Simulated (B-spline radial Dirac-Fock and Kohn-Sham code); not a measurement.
## f′ and f″ of Db, 629 eV to 6.226 keV

These are calculated numbers from an atomic code on a B-spline grid; the model is the dispersion relation over Dirac-Hartree-Slater subshell photoionisation cross sections, with the Kissel-Pratt high-energy constant (isolated atom, no bound-bound lines or fine structure). The forward scattering factor is f₀ + f′ + i f″.

Input file task.json (cfg lists n, l and occupation; rrms is the nuclear radius in fm):

```json
{"items": [{
  "Z": 105,
  "q": 0,
  "cfg": [[1, 0, 2], [2, 0, 2], [2, 1, 6], [3, 0, 2], [3, 1, 6], [3, 2, 10], [4, 0, 2], [4, 1, 6], [4, 2, 10], [4, 3, 14], [5, 0, 2], [5, 1, 6], [5, 2, 10], [5, 3, 14], [6, 0, 2], [6, 1, 6], [6, 2, 3], [7, 0, 2]],
  "A": 268,
  "rrms": 5.9599,
  "do": "dispersion",
  "hv": [629.0, 722.9, 1000.0, 1015.0, 1078.0, 1152.0, 1253.6, 1359.0, 1435.0, 1486.9, 1542.0, 1684.0, 2000.0, 2320.0, 2407.0, 2984.4, 3168.0, 3438.0, 3863.0, 4000.0, 4510.9, 5414.7, 6000.0, 6226.0, 6403.9, 6815.0, 6930.3, 8047.8, 9251.7, 10430.0, 12000.0, 12460.0, 15000.0, 15160.0, 17479.3, 22162.9, 24209.8, 27670.0, 30000.0, 40000.0, 41220.0, 44500.0, 66760.0, 71910.0]
}]}
```

Run with: `python xray2_run.py task.json out`

Edges near this range: M2 7997.2 eV, M3 6172.8 eV, M4 5489.2 eV, M5 5152.1 eV, N1 2324.0 eV, N2 2117.3 eV, N3 1608.7 eV, N4 1281.2 eV, N5 1193.3 eV, N6 760.6 eV, N7 735.3 eV, O1 562.3 eV, O2 473.0 eV.

```
hν (eV)  λ (Å)   f′ (e)  f″ (e)
    629  19.71  -75.198   9.113
  722.9  17.15  -81.585   9.363
   1000  12.40  -65.669  54.120
   1015  12.22  -63.789  53.460
   1078  11.50  -57.876  50.711
   1152  10.76  -54.013  47.666
 1253.6  9.890  -50.457  49.283
   1359  9.123  -43.568  49.441
   1435  8.640  -39.501  47.212
 1486.9  8.338  -37.491  45.683
   1542  8.040  -35.919  44.104
   1684  7.362  -31.668  42.898
   2000  6.199  -24.946  35.698
   2320  5.344  -22.282  30.352
   2407  5.151        ?       ?
 2984.4  4.154  -18.845  22.738
   3168  3.914  -18.653  21.089
   3438  3.606  -18.670  18.987
   3863  3.210  -19.321  16.294
   4000  3.100  -19.695  15.556
 4510.9  2.749  -22.066  13.232
 5414.7  2.290  -29.784  22.658
   6000  2.066  -20.076  27.043
   6226  1.991  -19.324  29.830
```

Problem. What are f′ and f″ at 2407 eV?

Solution. f′ = -21.177 and f″ = 29.541 electrons. By the optical theorem f″ corresponds to a photoabsorption cross section 2 rₑ λ f″ = 858000 b.
